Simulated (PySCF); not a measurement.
H4GeMgO (SMILES [OH][Mg][GeH3]), singlet, geometry from GFN2-xTB (such geometries of metal compounds can be far from the true shape); PySCF with CAMB3LYP/6-31G, TDA.

This input is right and runs as meant.

The PySCF input:
```python
from pyscf import gto, scf, dft, tdscf

mol = gto.Mole()
mol.atom = '''
    Mg   -0.374688    1.190342   -0.343930
    O    -0.382291    2.346290   -1.571827
    H    -0.398683    3.011940   -2.247794
    Ge    0.211736   -0.976620    0.522188
    H     1.047107   -1.824913   -0.410027
    H     1.036286   -1.049660    1.789384
    H    -0.905672   -1.939961    0.860201
'''
mol.basis = '6-31g'
mol.charge = 0
mol.spin = 0
mol.verbose = 3
mol.build()

mf = dft.RKS(mol)
mf.xc = 'camb3lyp'
mf.kernel()
td = mf.TDA()
td.nstates = 5
td.kernel()
td.analyze()
```

It converges to -2354.43002 Eh.

Edit:
```diff
 td.nstates = 5
+td.analyze()
 td.kernel()
-td.analyze()
```

Predict the outcome of the edited job.

td.analyze() was called ahead of td.kernel(). The run stops with an error: `TypeError: unsupported operand type(s) for *: 'NoneType' and 'float'`.

Edit:
```diff
 td.nstates = 5
+td.max_cycle = 1
 td.kernel()
```

What does the program do after this edit?

td.max_cycle is too small. The run doesn't converge: `TD-SCF states [0, 1, 2, 3, 4] not converged.`.

Edit:
```diff
 mf.kernel()
-td = mf.TDA()
+td = mf.TDDFT_TDA()
 td.nstates = 5
```

What does the program do after this edit?

The class name is misspelt. The run stops with an error: `AttributeError: 'RKS' object has no attribute 'TDDFT_TDA'`.
